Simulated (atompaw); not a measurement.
**Plane-wave convergence, PAW (atompaw) potential for thorium (Th)**

Th (Z = 90), PAW, made with atompaw 4.2.0.5 (LDA (PW92), scalar-relativistic). Core [Xe] 4f14, reference 5d10 5f0 6s2 6p6 6d2 7s1.5 7p0 (charge +0.5). Waves: 6s (bound): rc 2.85 bohr; 7s (bound): rc 3.00 bohr; 6p (bound): rc 3.00 bohr; 7p (bound, empty): rc 3.00 bohr; 5d (bound): rc 1.35 bohr; 6d (bound): rc 1.30 bohr; 5f (bound, empty): rc 3.00 bohr; 5f channel at 2.3 Ry: rc 1.30 bohr. Local part: bessel scheme, radius 2.00 bohr. Core correction: smooth core density matched at 2.60 bohr. Augmentation charge: besselshape compensation charge, radius 2.65 bohr; PAW radius 3.00 bohr; waves and projectors: modrrkj vanderbiltortho.

The pseudo-atom Hamiltonian at the reference potential is diagonalised in spherical Bessel functions j_l(qr) that vanish at 20 bohr, with q² up to the cutoff. All-electron valence levels (Ry): 6s -3.6075, 7s -0.5194, 6p -1.9391, 7p -0.2505, 5d -6.9009, 6d -0.4352, 5f -0.5065.

**Question.** How do the lowest levels (Ry) of each channel move with the cutoff, and are there ghosts?

**Answer.**

```tsv
cutoff (Ry)	s #1	s #2	s #3	p #1	p #2	p #3	p #4	d #1	d #2	d #3	f #1	Σ f·Δε (mRy)
8	-3.6066	-0.5193	-0.0970	-1.9383	-0.2498	-0.0343	0.0941	-1.8017	-0.1110	0.0127	-0.4634	51646.7
15	-3.6075	-0.5194	-0.0970	-1.9390	-0.2505	-0.0345	0.0922	-3.8847	-0.1921	-0.0108	-0.5059	30648.4
25	-3.6075	-0.5194	-0.0970	-1.9391	-0.2807	-0.2505	-0.0344	-5.9627	-0.3078	-0.0296	-0.5064	9636.7
40	-3.6075	-0.5194	-0.0970	-1.9391	-0.2887	-0.2505	-0.0344	-6.8495	-0.4159	-0.0419	-0.5065	552.3
60	-3.6075	-0.5194	-0.0970	-1.9391	-0.2900	-0.2505	-0.0344	-6.8969	-0.4348	-0.0438	-0.5065	40.3
90	-3.6075	-0.5194	-0.0970	-1.9391	-0.2901	-0.2505	-0.0344	-6.9005	-0.4351	-0.0439	-0.5065	4.2
120	-3.6075	-0.5194	-0.0970	-1.9391	-0.2901	-0.2505	-0.0344	-6.9006	-0.4351	-0.0439	-0.5065	2.2
180	-3.6075	-0.5194	-0.0970	-1.9391	-0.2902	-0.2505	-0.0344	-6.9008	-0.4351	-0.0439	-0.5065	0.3
400	-3.6075	-0.5194	-0.0970	-1.9391	-0.2902	-0.2505	-0.0344	-6.9009	-0.4352	-0.0439	-0.5065	0.0
```

Result: ghost state, extra bound levels that the all-electron valence spectrum of the same l lacks: p at -3.9 eV (a true bound ghost makes a file unfit for plane-wave use); 10 mRy is reached at 90 Ry and 1 mRy at 140 Ry.

The atompaw run behind this took 23 s of wall time on one thread (processor not recorded).
